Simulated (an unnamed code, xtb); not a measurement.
One start relaxed at several levels (xtb for GFN2-xTB, else the unnamed code in def2-TZVP; the unnamed code runs restricted): C4H4S2 (intended: SMILES Cc1c(S)c1=S), bond C1-C2 stretched by 0.5 A.

```xyz
10

C      0.6773    -1.4145     1.1787
C     -0.2523    -0.1060     0.0092
C     -0.2216     0.7958    -1.0338
S      0.6879     1.6601    -2.3036
C     -1.4097     0.5316    -0.3855
S     -3.0138     0.7797    -0.2184
H      1.7339    -1.1048     1.3144
H      0.1735    -1.4517     2.1664
H      0.6440    -2.4189     0.7086
H      0.9808     2.7286    -1.4360
```
Charge 0, spin multiplicity 1.

Bonds are judged by distance (1.2 times the sum of covalent radii, 1.32 for bridging hydrogen, 1.5 where pieces are held stiffly; atoms across a flat four-ring of two O, N, S or halogen bridges, and doubly bridged s-block atoms, are not joined).

```tsv
level	first stationary point	lowering from it (kcal/mol)	final structure	point group	C–C bonds (Å)	C–S bonds (Å)	C–H bonds (Å)	lowest mode (cm⁻¹)	rough cost (core-s, shared machine)
GFN2-xTB	minimum	0.0	same bonds	Cs	1.359 to 1.461	1.604 to 1.699	1.088 to 1.090	59	-
PBE0-D3(BJ)	minimum	0.0	same bonds	Cs	___	___	___	73	1000
```

Problem. Estimate the withheld PBE0-D3(BJ) entries.

Solution. 
- PBE0-D3(BJ), C–C bonds (Å): 1.343 to 1.465
- PBE0-D3(BJ), C–S bonds (Å): 1.620 to 1.695
- PBE0-D3(BJ), C–H bonds (Å): 1.090 to 1.093

GFN2-xTB: Another start of this set ends 7.84 kcal/mol lower at this level (bonds 3 C–C, 4 C–H, 1 C–S, 1 S–S; Cs).
